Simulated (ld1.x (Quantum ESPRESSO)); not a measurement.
## Building the ultrasoft potential for hafnium (BP86, scalar-relativistic).

Input for ld1.x (Quantum ESPRESSO) 7.5:

```
&input
   title='Hf', zed=72., rel=1, dft='BP', iswitch=3,
   config='[Xe] 4f14 5d2 6s2 6p0',
   nld=4, rlderiv=2.70, eminld=-7.0, emaxld=5.0, deld=0.02
 /
 &inputp
   pseudotype=3, tm=.true., lloc=-1, rcloc=1.05,
   nlcc=.true., new_core_ps=.true., rcore=1.00,
   which_augfun='PSQ', rmatch_augfun=1.25,
   file_pseudopw='Hf.UPF', file_wfcaegen='ae.wfc', file_wfcncgen='nc.wfc', file_beta='beta', file_chi='chi', file_wfcusgen='us.wfc'
 /
8
5S  1  0   2.00   0.00  1.50  1.95  0.0
6S  2  0   2.00   0.00  1.50  1.95  0.0
5P  2  1   6.00   0.00  2.20  2.50  0.0
6P  3  1   0.00   0.00  2.20  2.50  0.0
5D  3  2   2.00   0.00  2.00  2.35  0.0
5D  3  2   0.00   1.70  2.00  2.35  0.0
4F  4  3  14.00   0.00  1.15  1.25  0.0
4F  4  3   0.00   4.00  1.15  1.25  0.0
 &test
   configts(1)='4f14 5s2 5p6 5d2 6s2 6p0'
 /
```

Command:

```bash
ld1.x < Hf.in > Hf.out
```

Output (shortened: banner, matrices, multipoles, cross overlaps and the repeated all-electron block are left out):

```
[... start of the log left out ...]
     s(5D/5D) =  1.000000  <r> =   2.5057  <r2> =    7.8701  r(max) =   1.6876
     s(6S/6S) =  1.000000  <r> =   3.4358  <r2> =   13.4559  r(max) =   2.8888
     s(6P/6P) =  1.000000  <r> =   5.0088  <r2> =   29.2380  r(max) =   4.0484

     ------------------------ End of All-electron run ------------------------

     --------------------- Generating US pseudopotential ---------------------

      Generating local potential from pseudized AE potential:
      Matching radius rcloc =   1.0500

      Local pseudo, rcloc= 1.050 Estimated cut-off energy=    22.53 Ry

      Computing core charge for nlcc:

       r > 1.01 : true rho core
      Core charge pseudized with two Bessel functions
      Integrated core pseudo-charge :  10.39
      Wfc-us  5S rcutus= 1.961  Estimated cut-off energy=    14.62 Ry
      Wfc-us  6S rcutus= 1.961  Estimated cut-off energy=    29.70 Ry
      Wfc-us  5P rcutus= 2.518  Estimated cut-off energy=    13.85 Ry
      Wfc-us  6P rcutus= 2.518  Estimated cut-off energy=    26.01 Ry
      Wfc-us  5D rcutus= 2.336  Estimated cut-off energy=    20.84 Ry
      Wfc-us  5D rcutus= 2.336  Estimated cut-off energy=    35.40 Ry
      Wfc-us  4F rcutus= 1.250  Estimated cut-off energy=   102.84 Ry
      Wfc-us  4F rcutus= 1.250  Estimated cut-off energy=    89.82 Ry

     Message from routine find_qi:
     qmax not found

 %%%%%%%%%%%%%%%%%%%%%%%%%%%%%%%%%%%%%%%%%%%%%%%%%%%%%%%%%%%%%%%%%%%%%%%%%%%%%%
     Error in routine compute_q_3bess (1):
     problem with the q_i coefficients
 %%%%%%%%%%%%%%%%%%%%%%%%%%%%%%%%%%%%%%%%%%%%%%%%%%%%%%%%%%%%%%%%%%%%%%%%%%%%%%

     stopping ...
```

The run stopped because no Bessel wave vectors were found for the pseudised augmentation function at its matching radius.

The run took about 0.69 s on one core of a shared server CPU.
